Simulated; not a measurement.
The lawrencium ion Lr2+, configuration [Rn] 5f14 7s1 (the NIST ground configuration). Method: Dirac Kohn-Sham, BLYP, spin-unpolarised, spherical densities, finite nucleus; Fermi nuclear charge, rms radius 5.95 fm (estimated from 0.836 A^(1/3) + 0.57 fm); computed with a radial shooting solver on a logarithmic mesh with Libxc functionals.

Unscreened Slater integrals over Kohn-Sham orbitals (hartree). Large and small components are both included.

F0(7s1/2,7s1/2): 0.30052
F0(7s1/2,5f7/2): 0.37930
G3(7s1/2,5f7/2): 0.021213
F0(7s1/2,5f5/2): 0.38038
G3(7s1/2,5f5/2): 0.019864
F0(7s1/2,6p3/2): 0.36129
G1(7s1/2,6p3/2): 0.053380
F0(5f7/2,5f7/2): 0.90658
F2(5f7/2,5f7/2): 0.44713
F4(5f7/2,5f7/2): 0.29173
F6(5f7/2,5f7/2): 0.21424
F0(5f7/2,5f5/2): 0.92132
F2(5f7/2,5f5/2): 0.45491
F4(5f7/2,5f5/2): 0.29706
G2(5f7/2,5f5/2): 0.45399
G4(5f7/2,5f5/2): 0.29658
G6(5f7/2,5f5/2): 0.21793
F0(5f7/2,6p3/2): 0.66365
F2(5f7/2,6p3/2): 0.27254
G2(5f7/2,6p3/2): 0.16112
G4(5f7/2,6p3/2): 0.12052
F0(5f5/2,5f5/2): 0.93674
F2(5f5/2,5f5/2): 0.46352
F4(5f5/2,5f5/2): 0.30308
F0(5f5/2,6p3/2): 0.66883
F2(5f5/2,6p3/2): 0.26866
G2(5f5/2,6p3/2): 0.15174
G4(5f5/2,6p3/2): 0.11461
F0(6p3/2,6p3/2): 0.57163
F2(6p3/2,6p3/2): 0.31181

Cost: the run behind this took 0.18 s on one thread (processor not recorded).
